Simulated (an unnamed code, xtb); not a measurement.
One start relaxed at several levels (xtb for GFN2-xTB, else the unnamed code in def2-TZVP; the unnamed code runs restricted): Si6, start arrangement: zigzag chain.

```xyz
6

Si    -1.4193    -3.4649    -2.8665
Si    -0.8970    -1.4451    -2.3017
Si    -0.2611    -1.0099    -0.2824
Si     0.2611     1.0099     0.2824
Si     0.8970     1.4451     2.3017
Si     1.4193     3.4649     2.8665
```
Charge 0, spin multiplicity 1.

The start has about C2h symmetry, which a relaxation tends to keep; saddle points are then followed down their imaginary modes, and whether a run stops on one can hang on numerical noise. Bonds are judged by distance (1.2 times the sum of covalent radii, 1.32 for bridging hydrogen, 1.5 where pieces are held stiffly; atoms across a flat four-ring of two O, N, S or halogen bridges, and doubly bridged s-block atoms, are not joined).

| level | first stationary point | lowering from it (kcal/mol) | final structure | point group | Si–Si bonds (Å) | lowest mode (cm⁻¹) | rough cost (core-s, shared machine) |
|---|---|---|---|---|---|---|---|
| GFN2-xTB | very flat minimum (lowest mode 7 cm⁻¹; its symmetry is not resolved) | 0.0 | network as at the start; a bent chain Si–Si–Si–Si–Si–Si | C2h | 2.157 to 2.221 | 7 | - |
| PBE0-D3(BJ) | first-order saddle, 53i cm⁻¹ | 0.5 | [?] | [?] | [?] | 67 | 1000 |

Problem. Estimate the withheld PBE0-D3(BJ) entries.

Solution. 
- PBE0-D3(BJ), final structure: three-dimensional, 9 bonds (2 Si with 2 neighbours, 2 Si with 3 neighbours, 2 Si with 4 neighbours)
- PBE0-D3(BJ), point group: C2
- PBE0-D3(BJ), Si–Si bonds (Å): 2.216 to 2.427

The multiplicity was held at 1; other spin states were not compared, and one may lie lower.
GFN2-xTB: Another start of this set ends 6.69 kcal/mol lower at this level (planar, 6 bonds (6 Si with 2 neighbours); D3h).
